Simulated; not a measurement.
Reactions of ClFH₅NSi₂ (`N[Si](F)([SiH3])Cl`).

Gas-phase electronic energies from the program, PBE0-D4/def2-TZVP geometries. CCSD(T)/CBS is the MP2 limit (def2-TZVPP, def2-QZVPP) plus CCSD(T) − MP2 in def2-TZVPP, frozen cores. This one scheme is used for every species. No spin–orbit coupling; open shells (•) take unrestricted orbitals. For Ge outer-core shells are correlated without core-valence functions, which leaves a few kJ/mol of doubt a bond. Scalar relativity is left out up to krypton. Each species was taken in one conformer, which may not be the lowest.

(1) Order these by ΔE at CCSD(T)/CBS, lowest first. (Best estimate.)
A. `N[Si](F)([SiH3])Cl` → `N[Si](F)Cl`• + `[SiH3]`•
B. `N[Si](F)([SiH3])Cl` + `N=CCF` → `FC/C=N\[SiH3]` + `N[SiH](F)Cl`
C. `N[Si](F)([SiH3])Cl` + `S[SiH2]S` → `[SiH3]S[SiH2]S` + `N[SiH](F)Cl`
D. `N[Si](F)([SiH3])Cl` + NH₃ → `N[Si](N)(F)Cl` + SiH₄
E. `N[Si](F)([SiH3])Cl` + `O[Si](F)(Cl)O[SiH3]` → `F[Si](Cl)(O[SiH3])O[SiH3]` + `N[SiH](F)Cl`
F. `N[Si](F)([SiH3])Cl` + `[NH2][Al]([SH])[Cl]` → `N[Si](N)([SiH3])Cl` + `[F][Al]([SH])[Cl]`
G. `N[Si](F)([SiH3])Cl` + `B[CH2][GeH2][Cl]` → `F[Si]([SiH3])(Cl)Cl` + `B[CH2][GeH2][NH2]`
H. `N[Si](F)([SiH3])Cl` + silanol → `N[Si]([SiH3])(Cl)O[SiH3]` + H–F

Largest T1 diagnostic: 0.015, for `[SiH3]`•.

## Answers

(1) E (-116.7 kJ/mol), D (-86.8 kJ/mol), C (-73.7 kJ/mol), B (-33.3 kJ/mol), F (-10.8 kJ/mol), H (+15.9 kJ/mol), G (+38.1 kJ/mol), A (+341.5 kJ/mol).

Wall times of runs on species here (2 to 14 atoms): PBE0-D4/def2-TZVPP single point (22 runs), 0.15 to 11 s each on 2 to 4 threads, plus one NVIDIA H100 GPU for 3 of the runs; PBE0-D4/def2-TZVP vibrational analysis (16 runs), 1.2 s to 11 min each on 2 to 4 threads. They ran on various AMD EPYC, Arm Neoverse and Intel Xeon processors (where recorded). Some hosts and some GPUs were shared, and the program was a development build.
